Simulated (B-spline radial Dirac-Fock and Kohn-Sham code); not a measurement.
# Pa⁶¹⁺: scattering cross sections and density moments

System: the Pa⁶¹⁺ ion in the configuration [Ar] 3d10 4s2.

These are calculated numbers from a radial finite-basis atomic code; the model is Dirac-Fock orbitals of the configuration average with a finite nucleus.

| Quantity | Value |
| --- | --- |
| Sum of ⟨r⟩ | 3.586 bohr |
| Sum of ⟨r²⟩ | 0.6381 bohr² |
| Sum of ⟨1/r⟩ | 632.06 per bohr |
| Langevin diamagnetic susceptibility | -0.505 × 10⁻⁶ cm³/mol |
| Lamb shielding (α²/3)Σ⟨1/r⟩ | 11220 ppm |

Coherent scattering is the Thomson cross section weighted by f₀², without anomalous dispersion; incoherent scattering is Klein-Nishina weighted by S. The Lamb formula is the non-relativistic shielding expression. Electron correlation is left out. A dash stands where the photon energy is too low for the impulse approximation behind that column.

| hν (keV) | coherent (b) | incoherent (b) | incoherent per electron (b) |
| --- | --- | --- | --- |
| 1 | 598.1 | – | – |
| 5 | 583.8 | – | – |
| 8.0478 | 561.6 | – | – |
| 10 | 543.3 | – | – |
| 17.4793 | 456.5 | 2.215 | 0.0738 |
| 20 | 425.4 | 2.638 | 0.0879 |
| 50 | 175.0 | 6.545 | 0.218 |
| 1000 | 1.087 | 6.139 | 0.205 |

Incoherent scattering overtakes coherent scattering between 50 and 1000 keV.
